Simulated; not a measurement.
Ti(OtBu)F3 (C₄H₉F₃OTi), 18 atoms. Hardware: 4 threads of Arm Neoverse V1 on a shared host.

Correlated methods freeze 13 core orbitals; core or outer-core shells of Ti are correlated, in sets that lack core-valence functions.

Problem. How many basis functions does each of these runs have, and roughly what does it cost? PBE-D4/def2-TZVP, charge 0 triplet at the geometry of the charge 0 singlet, energy, from earlier orbitals; ωB97X-V/def2-SVP, charge -1 doublet at the geometry of the charge 0 singlet, energy, from earlier orbitals; PBE0-D4/def2-TZVP, charge 0 singlet, energy, from earlier orbitals; PBE-D4/def2-SVP, charge 0 singlet, energy, from earlier orbitals; r2SCAN-D4/def2-TZVP, charge 0 singlet, energy and forces, from earlier orbitals; MP2/def2-TZVP, charge 0 singlet, energy, from earlier orbitals; RPA@PBE/def2-TZVP, charge 0 singlet, energy, from earlier orbitals; B2PLYP/def2-TZVP, charge 0 singlet, energy, from earlier orbitals; PBE0-D4/def2-TZVPD, charge 0 singlet, energy, from earlier orbitals; PBE-D4/def2-TZVP, charge 1 doublet at the geometry of the charge 0 singlet, energy, from earlier orbitals; PBE-D4/def2-SVP, charge -1 doublet at the geometry of the charge 0 singlet, energy, from earlier orbitals; ωB97X-V/def2-TZVP, charge 0 singlet, energy, from earlier orbitals.

Solution. Other jobs shared the machine, so times can vary by a factor of up to 3. A dash marks memory too small to be measured apart from the calling script's.

```tsv
run	functions	fitting or Cholesky vectors	wall time	peak host memory (GiB)
PBE-D4/def2-SVP, charge 0 singlet, energy, from earlier orbitals	188	2121	3.7 s	–
PBE0-D4/def2-TZVP, charge 0 singlet, energy, from earlier orbitals	347	2201	13 s	1.3
r2SCAN-D4/def2-TZVP, charge 0 singlet, energy and forces, from earlier orbitals	347	2148	16 s	0.71
MP2/def2-TZVP, charge 0 singlet, energy, from earlier orbitals	347	2477	16 s	1.4
PBE-D4/def2-SVP, charge -1 doublet at the geometry of the charge 0 singlet, energy, from earlier orbitals	188	2121	18 s	–
PBE0-D4/def2-TZVPD, charge 0 singlet, energy, from earlier orbitals	437	2420	22 s	2
B2PLYP/def2-TZVP, charge 0 singlet, energy, from earlier orbitals	347	2477	23 s	1.5
RPA@PBE/def2-TZVP, charge 0 singlet, energy, from earlier orbitals	347	2477	24 s	1.4
ωB97X-V/def2-TZVP, charge 0 singlet, energy, from earlier orbitals	347	2198	28 s	1.7
PBE-D4/def2-TZVP, charge 1 doublet at the geometry of the charge 0 singlet, energy, from earlier orbitals	347	2148	34 s	1.7
PBE-D4/def2-TZVP, charge 0 triplet at the geometry of the charge 0 singlet, energy, from earlier orbitals	347	2148	38 s	1.7
ωB97X-V/def2-SVP, charge -1 doublet at the geometry of the charge 0 singlet, energy, from earlier orbitals	188	1909	99 s	1.4
```
